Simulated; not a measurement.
Fm1.5+, 98.5 electrons, occupied as [Hg] 5f(up 6, down 6) 7s2 6p(up 2.5, down 2) (fractional occupations, a model configuration).

Calculated with a radial shooting solver on a logarithmic mesh with Libxc functionals: scalar-relativistic Kohn-Sham, BLYP, spin-polarised, spherical densities, point nucleus.

Energy parts (eV):
total: -945140.52
kinetic: 1161695.03
electron-nucleus: -2437521.02
Hartree: 345697.61
exchange-correlation: -15012.14

Orbitals (lengths in bohr, moments of r in powers of bohr; r(max) is where P^2 peaks; r(90%) holds 90 % of the orbital's charge):
orbital  occ.  eigenvalue (eV)  r(90%)      <r>    r(max)      <r^2>
1s up       1        -143023.0  0.0224  0.01196  0.006887  0.0002038
1s down     1        -143022.9  0.0224  0.01196  0.006887  0.0002038
2s up       1        -27648.64  0.0788  0.05020   0.04214   0.003013
2s down     1        -27648.63  0.0788  0.05020   0.04214   0.003013
2p up       3        -22163.62  0.0789  0.04811   0.03708   0.002844
2p down     3        -22163.60  0.0789  0.04811   0.03708   0.002844
3s up       1        -7172.067   0.191   0.1299    0.1201    0.01936
3s down     1        -7172.055   0.191   0.1299    0.1201    0.01936
3p up       3        -5680.437   0.204   0.1364    0.1253    0.02161
3p down     3        -5680.424   0.204   0.1364    0.1253    0.02161
3d up       5        -4563.463   0.193   0.1246    0.1029    0.01814
3d down     5        -4563.450   0.193   0.1246    0.1029    0.01814
4s up       1        -1923.923   0.399   0.2790    0.2665    0.08782
4s down     1        -1923.901   0.399   0.2790    0.2665    0.08782
4p up       3        -1439.269   0.439   0.3048    0.2895     0.1054
4p down     3        -1439.245   0.439   0.3048    0.2895     0.1054
4d up       5        -1013.768   0.464   0.3149    0.2919     0.1139
4d down     5        -1013.743   0.464   0.3149    0.2919     0.1139
4f up       7        -583.3558   0.467   0.3047    0.2496     0.1078
4f down     7        -583.3322   0.467   0.3047    0.2496     0.1078
5s up       1        -454.4314   0.797   0.5659    0.5421     0.3580
5s down     1        -454.3845   0.797   0.5659    0.5421     0.3580
5p up       3        -299.2015   0.914   0.6434    0.6083     0.4647
5p down     3        -299.1603   0.914   0.6434    0.6083     0.4646
5d up       5        -153.6571    1.08   0.7437    0.6782     0.6281
5d down     5        -153.5963    1.08   0.7434    0.6782     0.6276
5f up       6         -21.9647    1.73    1.084    0.8249      1.432
5f down     6         -21.7820    1.73    1.082    0.8242      1.428
6s up       1         -77.2845    1.76    1.242     1.136      1.722
6s down     1         -76.9796    1.76    1.241     1.135      1.721
6p up     2.5         -41.2381    2.26    1.566     1.383      2.758
6p down     2         -40.8933    2.27    1.567     1.383      2.765
7s up       1         -14.9643    4.49    3.135     2.794      10.98
7s down     1         -14.8988    4.51    3.145     2.802      11.04

The highest occupied level is 7s down at -14.899 eV. Summed over all electrons, <r^2> = 68.66 bohr^2, which gives a Langevin (diamagnetic) susceptibility term of -54.4 x 10^-6 cm^3/mol. The density falls to 0.001 e/bohr^3 at r = 4.54 bohr.

The run behind this took 0.42 s of wall time on one thread (processor not recorded).
